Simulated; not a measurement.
Reactions of AlCl2HS (`[SH][Al]([Cl])[Cl]`).

Program: an electronic-structure code. Geometries: PBE0-D4/def2-TZVP. ΔE: electronic, gas phase. CCSD(T)/CBS adds triple-zeta CCSD(T) − MP2 to the extrapolated MP2 energy (def2 sets, frozen cores). This one scheme is used for every species. Functionals use def2-TZVPP. def2 core potentials past Kr. For Ge, I, Mg outer-core shells are correlated without core-valence functions, which leaves a few kJ/mol of doubt a bond. Scalar relativity is left out up to krypton. Each species was taken in one conformer, which may not be the lowest.

```tsv
reaction	HF/CBS(def2) (kJ/mol)	ωB97X-V (kJ/mol)	LDA (SPW92) (kJ/mol)	PBE-D4 (kJ/mol)
`[SH][Al]([Cl])[Cl]` + `O[SiH3]` → `[SiH3][O][Al]([Cl])[Cl]` + H₂S	-63	-45	-32	-31
`[SH][Al]([Cl])[Cl]` + H₂O → `[OH][Al]([Cl])[Cl]` + H₂S	-34	-24	-18	-13
`[SH][Al]([Cl])[Cl]` + `CB(C)N` → `[NH2][Al]([Cl])[Cl]` + `CB(C)S`	58	56	61	58
`[SH][Al]([Cl])[Cl]` + `OB(Cl)CF` → `[F][Al]([SH])[Cl]` + `OB(Cl)CCl`	-61	-67	-72	-69
`[SH][Al]([Cl])[Cl]` + `[NH2][Mg][F]` → `[NH2][Al]([SH])[Cl]` + `[F][Mg][Cl]`	-92	-76	-69	-68
`[SH][Al]([Cl])[Cl]` + CH₃SH → `C[S][Al]([Cl])[Cl]` + H₂S	11	6	3	3
`[SH][Al]([Cl])[Cl]` + `[F][Ge]([Cl])([Cl])[I]` → `[Cl][Al]([Cl])[I]` + `[F][Ge]([SH])([Cl])[Cl]`	-11	-7	-5	-3
`[SH][Al]([Cl])[Cl]` + CH₃NH₂ → `C[NH][Al]([Cl])[Cl]` + H₂S	15	16	15	22
```

Give the CCSD(T)/CBS values in the same order. (Estimate.)

The calculation gave: -45, -19, 56, -78, -73, 4, -8, 17 kJ/mol.

Largest T1 diagnostic: 0.012, for `CB(C)S`.

Wall-clock times of runs on species here (3 to 12 atoms): PBE-D4/def2-TZVPP single point (22 runs), 0.2 to 11 s each on 2 to 4 threads; PBE0-D4/def2-TZVP vibrational analysis (22 runs), 0.8 s to 4.3 min each on 2 to 4 threads, plus one NVIDIA H100 GPU for 2 of the runs. They ran on various AMD EPYC, Arm Neoverse and Intel Xeon processors (where recorded). Some hosts and some GPUs were shared with other jobs. The program was a development build.
